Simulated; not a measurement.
Consider the formal exchange of groups at the Si–N bond: `[SiH3][NH][SnH3]` + `C=N[SiH2]N` → `C=N[SiH](N)[SiH3]` + `[NH2][SnH3]`.

Program: an electronic-structure code. Geometries: PBE0-D4/def2-TZVP. ΔE: electronic, gas phase. CCSD(T)/CBS is the MP2 limit (def2-TZVPP, def2-QZVPP) plus CCSD(T) − MP2 in def2-TZVPP, frozen cores. DFT in def2-TZVPP. B3LYP here is the variant with VWN-RPA as its local correlation; programs differ in this. Elements past krypton have def2 core potentials. For Sn outer-core shells are correlated without core-valence functions, which leaves a few kJ/mol of doubt a bond. One conformer a species, not always the lowest.

| level | ΔE (kJ/mol) | difference from CCSD(T)/CBS |
| --- | --- | --- |
| r2SCAN-D4 | 53.5 | -10.4 |
| PBE0-D4 | 46.4 | -17.5 |
| B3LYP-D4 | 57.6 | -6.3 |
| ωB97X-V | 59.3 | -4.6 |
| PBE | 38.4 | -25.5 |
| r2SCAN | 54.0 | -9.9 |
| PBE0 | 47.3 | -16.6 |
| B3LYP | 58.7 | -5.2 |
| HF/def2-TZVPP | 82.2 | 18.3 |
| MP2/def2-TZVPP | 70.4 | 6.5 |
| SCS-MP2/def2-TZVPP | 73.1 | 9.2 |
| CCSD/def2-TZVPP | 65.4 | 1.5 |
| HF/def2-QZVPP | 84.2 | 20.3 |
| SCS-MP2/def2-QZVPP | 74.4 | 10.5 |
| MP2/CBS(def2) | 71.7 | 7.8 |
| CCSD/CBS(def2) | 66.8 | 2.9 |
| CCSD(T)/CBS | 63.9 | 0 |

Largest T1 diagnostic among the species: 0.013.

From PBE to PBE0 (25 % exact exchange), in def2-TZVPP and without D4, ΔE moves by +8.9 kJ/mol. In def2-TZVPP, CCSD(T) changes the Hartree–Fock value by −19.7 kJ/mol (the triples alone add −2.9 kJ/mol) and MP2 changes it by −11.8 kJ/mol.

CCSD(T)/CBS has its own doubt, a few kJ/mol and more with outer-core shells, so smaller differences from it don't rank the levels.

Wall times of runs on species here (7 to 13 atoms): PBE0-D4/def2-TZVPP single point (4 runs), 1.9 to 4.9 s each on 2 to 4 threads; B3LYP-D4/def2-TZVPP single point (4 runs), 2.7 to 7.5 s each on 2 to 4 threads; PBE0-D4/def2-TZVP relaxation (4 runs), 12 s to 1.9 min each on 2 to 4 threads; PBE0-D4/def2-TZVP vibrational analysis (3 runs), 56 s to 3.2 min each on 2 threads. They ran on Arm Neoverse V1 or Intel Xeon Platinum 8488C (where recorded). Some hosts were shared with other jobs. The program was a development build.
